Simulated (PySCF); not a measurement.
**Dy(C7H7) at several levels of theory**

Computed with PySCF 2.14.0 (density fitting, no spin-orbit coupling) at the geometry relaxed with PBE0:

```xyz
15
Dy(C7H7) (singlet in the valence; each metal's 4f electrons, 9 of them, lie in its core potential, out of spins and levels)
Dy    0.0000    0.0000   -0.4458
C     1.6491    0.0000    1.3085
C     1.0282    1.2893    1.3085
C    -0.3669    1.6077    1.3085
C    -1.4858    0.7155    1.3085
C    -1.4858   -0.7155    1.3085
C    -0.3670   -1.6077    1.3085
C     1.0282   -1.2893    1.3085
H     2.7410    0.0000    1.2516
H     1.7090    2.1430    1.2516
H    -0.6099    2.6723    1.2516
H    -2.4695    1.1893    1.2516
H    -2.4695   -1.1892    1.2516
H    -0.6100   -2.6722    1.2516
H     1.7089   -2.1430    1.2516
```

```csv
level,basis,state,HOMO (eV),gap (eV),charge on Dy1 (e),population of f-type functions on Dy1 (polarisation alone where 4f lies in the core),dipole about the centre of mass (D),largest force component (eV/Å)
PBE0,"Dy lcecp-1-SVP with ECP55, C def2-SVP, H def2-SVP",singlet,-4.15,2.38,0.57,0.05,7.45,0.01
revPBE,the same,singlet,-3.29,0.98,0.44,0.05,7.04,0.55
r2SCAN,the same,singlet,-3.42,1.50,0.57,0.05,7.55,0.24
TPSS,the same,singlet,-3.28,1.12,0.49,0.05,7.20,0.44
PBE0,"Dy lcecp-1-TZVP with ECP55, C def2-TZVP, H def2-TZVP",singlet,-4.16,2.35,0.98,0.04,7.69,0.32
```

In the lcecp rows the 4f levels are missing from HOMO and gap, and the state counts the valence alone.

Charges are Mulliken's, which hang on the basis. The relaxation used the grid (50, 194), these runs (75, 302) or, all-electron (x2c bases, spin-free X2C Hamiltonian), (99, 590).

What does M06-L with Dy lcecp-1-SVP with ECP55, C def2-SVP, H def2-SVP give here?

state singlet, HOMO (eV) -3.32, gap (eV) 1.63, charge on Dy1 (e) 0.68, population of f-type functions on Dy1 (polarisation alone where 4f lies in the core) 0.05, dipole about the centre of mass (D) 7.94, largest force component (eV/Å) 0.05. Time: 21 s on 4 threads of Arm Neoverse V2, on a shared host, from an already converged density.

In the first row's basis the gap widens with exact exchange: 1.0 to 1.6 eV for revPBE, TPSS, r2SCAN, M06-L (none); 2.4 eV for PBE0 (a fixed share).

An lcecp potential fixes the number of 4f electrons, so in runs with it no electron can move into or out of that shell.

Small gap, closed shell not tested for a spin-broken solution: revPBE.
